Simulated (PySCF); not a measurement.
**Si2GeH7O3F**

The system: Si2GeH7O3F, a molecule drawn to mimic a surface site (built as: Si site whose three back bonds go to OSiH3, OGeH3, OH; end group F); neutral, singlet. The structure, one conformer, was relaxed in the gas phase by PBE0-D3(BJ)/def2-SVP. No frequency run checks that it is a minimum.

SMILES: O[Si](F)(O[SiH3])[O][GeH3]

Coordinates in Å:
```
Si1     0.969   -0.911   -0.045
O2     -0.569   -1.263   -0.474
Si3    -2.173   -0.848   -0.505
O4      1.261    0.680    0.022
Ge5     0.605    2.165    0.756
O6      2.036   -1.569   -1.094
F7      1.174   -1.562    1.419
H8     -2.470   -0.062   -1.737
H9     -2.989   -2.095   -0.499
H10    -2.516   -0.022    0.692
H11    -0.779    2.418    0.133
H12     0.498    1.950    2.274
H13     1.601    3.273    0.396
H14     1.956   -2.514   -1.248
```

Shieldings: GIAO PBE0/pcSseg-1. Shifts are against computed references at the same level: H TMS (σ 31.27 ppm), Si TMS (σ 352.0 ppm). Core levels by delta-SCF with SCAN, pcX-2 on the ionised atom and pcseg-1 elsewhere, spin-free X2C (2p3/2 is the spin-free 2p value less a third of a first-order spin-orbit splitting); from the vacuum level, for chosen atoms.

Problem. Give the shieldings and core levels atom by atom.

Solution. 
```tsv
atoms	bonded to	σ (ppm)	δ (ppm)	core level (eV)
Si1	1 F + 3 O	440.0	-88.0	2p3/2 108.94
O2	2 Si	297.2	-	1s 538.25
Si3	1 O + 3 H	390.6	-38.6	-
O4	1 Ge + 1 Si	314.3	-	1s 537.86
Ge5	1 O + 3 H	1409.8	-	-
O6	1 Si + 1 H	289.1	-	1s 539.01
F7	1 Si	324.8	-	1s 692.27
H8 H9 H10	1 Si	26.22	5.05	-
H11 H12 H13	1 Ge	25.96	5.31	-
H14	1 O	29.52	1.75	-
```

Values are those of this one static structure, with the three H of a rotating XH3 group averaged; atoms that internal rotation interchanges would show their mean in an NMR spectrum.

Problem. Which of O2, O4, O6 holds its core electrons tightest, and by how much against the loosest?

Solution. O6 (bonded to 1 Si + 1 H), by 1.15 eV over O4 (bonded to 1 Ge + 1 Si).

Problem. By CAM-B3LYP/def2-SVPD (TDDFT singlets, Tamm-Dancoff triplets, ionisation by delta-SCF), where does absorption start, and what does vertical ionisation take?

Solution. The first singlet with intensity lies at 7.60 eV (f 0.004); what lies below it is dark. The lowest singlet lies at 7.38 eV (f 0.001), the strongest of the first 6 at 8.33 eV (f 0.068), the lowest triplet at 7.01 eV; vertical ionisation takes 11.06 eV.

Shieldings and excitations lack spin-orbit coupling, which matters at and next to atoms heavier than Zn.

Run times: 3 timed runs behind this (inputs of 14 atoms) needed 44 s to 6.7 min of wall time each, on one thread of Arm Neoverse V1. Of these: PBE0/pcSseg-1 NMR shielding, 44 s; TDDFT CAM-B3LYP/def2-SVPD, 6.7 min. The times give a sense of scale, and aren't a controlled comparison. The hosts were shared with other jobs.
